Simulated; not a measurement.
CH$_{8}$O$_{2}$Si$_{2}$ (`C[SiH](O)O[SiH3]`), relaxed with RKS PBE0-D4/def2-TZVP in the Gaussian-basis code of the program from a GFN2-xTB geometry. The force threshold is 0.005 eV/Å; the program also tests the step.

The species carries charge 0 and has multiplicity 1.

Start:

```xyz
13

C     0.565   -1.837   -0.363
Si   -0.788   -0.521   -0.436
O    -1.045   -0.237   -2.014
O    -0.326    0.867    0.277
Si    0.491    1.888    1.224
H     0.237   -2.756   -0.835
H     0.832   -2.067    0.664
H     1.465   -1.506   -0.874
H    -2.027   -0.883    0.249
H    -1.500    0.549   -2.302
H     1.802    2.116    0.617
H     0.621    1.290    2.552
H    -0.328    3.099    1.240
```

```json
{"step": "1", "energy (eV)": "-21011.2375", "largest force (eV/Å)": "0.828", "largest move (Å)": "0.000"}
{"step": "2", "energy (eV)": "-21011.3224", "largest force (eV/Å)": "0.367", "largest move (Å)": "0.086"}
{"step": "3", "energy (eV)": "-21011.3315", "largest force (eV/Å)": "0.176", "largest move (Å)": "0.038"}
{"step": "4", "energy (eV)": "-21011.3367", "largest force (eV/Å)": "0.278", "largest move (Å)": "0.093"}
{"step": "5", "energy (eV)": "-21011.3378", "largest force (eV/Å)": "0.417", "largest move (Å)": "0.081"}
{"step": "6", "energy (eV)": "-21011.3434", "largest force (eV/Å)": "0.122", "largest move (Å)": "0.135"}
{"step": "7", "energy (eV)": "-21011.3458", "largest force (eV/Å)": "0.034", "largest move (Å)": "0.037"}
{"step": "8 (rejected)", "energy (eV)": "-21011.3444", "largest force (eV/Å)": "0.158", "largest move (Å)": "0.150"}
{"step": "9 (rejected)", "energy (eV)": "-21011.3402", "largest force (eV/Å)": "0.202", "largest move (Å)": "0.075"}
{"step": "10", "energy (eV)": "-21011.3472", "largest force (eV/Å)": "0.015", "largest move (Å)": "0.037"}
{"step": "11", "energy (eV)": "-21011.3486", "largest force (eV/Å)": "0.093", "largest move (Å)": "0.097"}
{"step": "14", "energy (eV)": "-21011.3511", "largest force (eV/Å)": "0.029", "largest move (Å)": "0.066"}
{"step": "17", "energy (eV)": "-21011.3518", "largest force (eV/Å)": "0.084", "largest move (Å)": "0.025"}
{"step": "20 (rejected)", "energy (eV)": "-21011.3521", "largest force (eV/Å)": "0.189", "largest move (Å)": "0.190"}
{"step": "23", "energy (eV)": "-21011.3546", "largest force (eV/Å)": "0.059", "largest move (Å)": "0.093"}
{"step": "26", "energy (eV)": "-21011.3562", "largest force (eV/Å)": "0.073", "largest move (Å)": "0.042"}
{"step": "29", "energy (eV)": "-21011.3576", "largest force (eV/Å)": "0.102", "largest move (Å)": "0.104"}
{"step": "32 (rejected)", "energy (eV)": "-21011.3586", "largest force (eV/Å)": "0.036", "largest move (Å)": "0.007"}
{"step": "35 (rejected)", "energy (eV)": "-21011.3585", "largest force (eV/Å)": "0.098", "largest move (Å)": "0.031"}
{"step": "38", "energy (eV)": "-21011.3592", "largest force (eV/Å)": "0.054", "largest move (Å)": "0.037"}
{"step": "41", "energy (eV)": "-21011.3597", "largest force (eV/Å)": "0.017", "largest move (Å)": "0.025"}
{"step": "44", "energy (eV)": "-21011.3601", "largest force (eV/Å)": "0.012", "largest move (Å)": "0.019"}
{"step": "47", "energy (eV)": "-21011.3603", "largest force (eV/Å)": "0.013", "largest move (Å)": "0.007"}
{"step": "50", "energy (eV)": "-21011.3604", "largest force (eV/Å)": "0.007", "largest move (Å)": "0.035"}
{"step": "51", "energy (eV)": "-21011.3604", "largest force (eV/Å)": "0.004", "largest move (Å)": "0.004"}
```

End:

```xyz
13

C     0.602   -1.770   -0.451
Si   -0.808   -0.579   -0.346
O    -0.969    0.078   -1.844
O    -0.519    0.577    0.776
Si    0.476    1.801    1.203
H     0.387   -2.559   -1.175
H     0.790   -2.237    0.519
H     1.515   -1.260   -0.768
H    -2.079   -1.222    0.073
H    -1.731    0.635   -2.009
H     1.892    1.459    0.899
H     0.330    2.038    2.660
H     0.113    3.039    0.465
```

Hardware: 2 threads of an AMD EPYC 7R13 on a shared host and a share of an NVIDIA H100 80 GB. Wall time 52 s, peak host memory 0.88 GiB.
